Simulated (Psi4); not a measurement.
C₂H₆Al₂F₄, quintet, at a GFN2-xTB geometry of the parent state (such geometries of metal compounds can be far from the true shape) (a higher spin typed on purpose: for a closed-shell molecule this is an excited state); TPSS/6-31G* run with Psi4.

Input for Psi4:
```
memory 2 GB

molecule mol {
0 5
  Al    1.255376   -0.045206    0.018415
  Al   -1.255429    0.045216    0.014302
  C    -0.083846    1.758546   -0.190752
  H     0.882344    2.036880    0.278913
  H    -0.801847    2.463166    0.254567
  H    -0.000856    2.031689   -1.249845
  F     1.958037    0.049307    1.503132
  F     2.192985    0.176484   -1.314017
  C     0.084464   -1.758670   -0.189330
  H    -0.883249   -2.036698    0.277372
  H     0.801012   -2.462998    0.258782
  H     0.004918   -2.032505   -1.248509
  F    -1.962915   -0.048327    1.496788
  F    -2.188700   -0.177345   -1.321026
}

set basis 6-31g*
set reference uks

energy('tpss')
print_variables()
```

It wrote (shortened):

```
   => Loading Basis Set <=

    Name: 6-31G*
    Role: ORBITAL
    Keyword: BASIS

         ---------------------------------------------------------
                                   SCF
               by Justin Turney, Rob Parrish, Andy Simmonett
                          and Daniel G. A. Smith
                              UKS Reference
         ---------------------------------------------------------

  ==> Geometry <==

    Molecular point group: c1
    Full point group: C1

    Geometry (in Angstrom), charge = 0, multiplicity = 5:

       Center              X                  Y                   Z               Mass
    ------------   -----------------  -----------------  -----------------  -----------------
         AL           1.255394373988    -0.045209581037     0.007078060616    26.981538530000
         AL          -1.255410626012     0.045212418963     0.002965060616    26.981538530000
         C           -0.083827626012     1.758542418963    -0.202088939384    12.000000000000
         H            0.882362373988     2.036876418963     0.267576060616     1.007825032230
         H           -0.801828626012     2.463162418963     0.243230060616     1.007825032230
         H           -0.000837626012     2.031685418963    -1.261181939384     1.007825032230
         F            1.958055373988     0.049303418963     1.491795060616    18.998403162730
         F            2.193003373988     0.176480418963    -1.325353939384    18.998403162730
         C            0.084482373988    -1.758673581037    -0.200666939384    12.000000000000
         H           -0.883230626012    -2.036701581037     0.266035060616     1.007825032230
         H            0.801030373988    -2.463001581037     0.247445060616     1.007825032230
         H            0.004936373988    -2.032508581037    -1.259845939384     1.007825032230
         F           -1.962896626012    -0.048330581037     1.485451060616    18.998403162730
         F           -2.188681626012    -0.177348581037    -1.332362939384    18.998403162730

  Running in c1 symmetry.

  Rotational constants: A =      0.06487  B =      0.03235  C =      0.02944 [cm^-1]
  Rotational constants: A =   1944.85205  B =    969.96273  C =    882.51790 [MHz]
  Nuclear repulsion =  568.377505243844553

  Charge       = 0
  Multiplicity = 5
  Electrons    = 80
  Nalpha       = 42
  Nbeta        = 38

  ==> Algorithm <==

  SCF Algorithm Type is DF.
  DIIS enabled.
  MOM disabled.
  Fractional occupation disabled.
  Guess Type is SAD.
  Energy threshold   = 1.00e-06
  Density threshold  = 1.00e-06
  Integral threshold = 1.00e-12

  ==> Primary Basis <==

  Basis Set: 6-31G*
    Blend: 6-31G*
    Number of shells: 64
    Number of basis functions: 140
    Number of Cartesian functions: 140
    Spherical Harmonics?: false
    Max angular momentum: 2

  ==> DFT Potential <==

   => LibXC <=

    Version 7.1.2
    S. Lehtola, C. Steigemann, M. J. T. Oliveira, and M. A. L. Marques,  SoftwareX 7, 1–5 (2018) (10.1016/j.softx.2017.11.002)

   => Composite Functional: TPSS <=

    TPSS Meta-GGA XC Functional

    J. Tao, et al., Phys. Rev. Lett., 91, 146401, 2003

    Deriv               =              1
    GGA                 =           TRUE
    Meta                =           TRUE

    Exchange Hybrid     =          FALSE
    MP2 Hybrid          =          FALSE

   => Exchange Functionals <=

    1.0000   XC_MGGA_X_TPSS

   => Correlation Functionals <=

    1.0000   XC_MGGA_C_TPSS

   => LibXC Density Thresholds  <==

    XC_MGGA_C_TPSS:  1.00E-15
    XC_MGGA_X_TPSS:  1.00E-15

   => Molecular Quadrature <=

    Radial Scheme          =       TREUTLER
    Pruning Scheme         =           NONE
    Nuclear Scheme         =       TREUTLER

    Blocking Scheme        =         OCTREE
    BS radius alpha        =              1
    Pruning alpha          =              1
    Radial Points          =             75
    Spherical Points       =            302
[...]
   @DF-UKS iter   1:  -963.29177410795398   -3.31387e-02   7.37372e-03 ADIIS/DIIS
   @DF-UKS iter   2:  -962.27465734303212    1.01712e+00   1.04055e-02 ADIIS/DIIS
   @DF-UKS iter   3:  -963.53373130280318   -1.25907e+00   5.58537e-03 ADIIS/DIIS
   @DF-UKS iter   4:  -963.79997428612171   -2.66243e-01   2.65606e-03 ADIIS/DIIS
   @DF-UKS iter   5:  -963.78846463026468    1.15097e-02   2.97216e-03 ADIIS/DIIS
   @DF-UKS iter   6:  -963.86424822753793   -7.57836e-02   7.27095e-04 ADIIS/DIIS
   @DF-UKS iter   7:  -963.86999128898060   -5.74306e-03   2.47306e-04 ADIIS/DIIS
   @DF-UKS iter   8:  -963.86498296677814    5.00832e-03   6.87544e-04 ADIIS/DIIS
   @DF-UKS iter   9:  -963.87049549207643   -5.51253e-03   1.42029e-04 ADIIS/DIIS
   @DF-UKS iter  10:  -963.87047649439057    1.89977e-05   1.45744e-04 ADIIS/DIIS
   @DF-UKS iter  11:  -963.87072398453790   -2.47490e-04   4.74448e-05 DIIS
   @DF-UKS iter  12:  -963.87074802384109   -2.40393e-05   1.18421e-05 DIIS
   @DF-UKS iter  13:  -963.87074821123633   -1.87395e-07   1.01288e-05 DIIS
   @DF-UKS iter  14:  -963.87075012948912   -1.91825e-06   4.27978e-06 DIIS
   @DF-UKS iter  15:  -963.87075033985252   -2.10363e-07   1.83149e-06 DIIS
   @DF-UKS iter  16:  -963.87075039518265   -5.53301e-08   7.41060e-07 DIIS
  Energy and wave function converged.

  ==> Post-Iterations <==

   Electrons on quadrature grid:
      Nalpha   =   41.9998911037 ; deviation = -1.089e-04
      Nbeta    =   37.9999155533 ; deviation = -8.445e-05
      Ntotal   =   79.9998066570 ; deviation = -1.933e-04

   @Spin Contamination Metric:   5.061371449E-03
   @S^2 Expected:                6.000000000E+00
   @S^2 Observed:                6.005061371E+00
   @S   Expected:                2.000000000E+00
   @S   Observed:                2.000000000E+00

    Orbital Energies [Eh]
    ---------------------

    Alpha Occupied:

[...]
    Alpha Virtual:

[...]
    Beta Occupied:

[...]
    Beta Virtual:

[...]
    Final Occupation by Irrep:
              A
    DOCC [    38 ]
    SOCC [     4 ]
    NA   [    42 ]
    NB   [    38 ]

  @DF-UKS Final Energy:  -963.87075039518265

   => Energetics <=

    Nuclear Repulsion Energy =            568.3775052438445528
    One-Electron Energy =               -2470.5297626881201722
    Two-Electron Energy =                1030.8129905541788958
    DFT Exchange-Correlation Energy =     -92.5314835050858875
    Empirical Dispersion Energy =           0.0000000000000000
    VV10 Nonlocal Energy =                  0.0000000000000000
    Total Energy =                       -963.8707503951826538

  UHF NO Occupations:
  HONO-2 :   40  A 1.0000000
  HONO-1 :   41  A 1.0000000
  HONO-0 :   42  A 1.0000000
  LUNO+0 :   43  A 0.0008195
  LUNO+1 :   44  A 0.0004846
  LUNO+2 :   45  A 0.0003115
  LUNO+3 :   46  A 0.0002212

Computation Completed

Properties will be evaluated at   0.000000,   0.000000,   0.000000 [a0]

Properties computed using the SCF density matrix

 Multipole Moments:

 ------------------------------------------------------------------------------------
     Multipole            Electronic (a.u.)      Nuclear  (a.u.)        Total (a.u.)
 ------------------------------------------------------------------------------------

 L = 1.  Multiply by 2.5417464519 to convert [e a0] to [Debye]
 Dipole X            :         -0.0032254            0.0027853           -0.0004400
 Dipole Y            :          0.0005258           -0.0005584           -0.0000326
 Dipole Z            :          1.6475273           -1.7138931           -0.0663657
 Magnitude           :                                                    0.0663672

 ------------------------------------------------------------------------------------

  Variable Map:
  ----------------------------------------------------------------------------
[...]
  Array Variable Map:
  ----------------------------------------------------------------------------
[...]
[...]
```
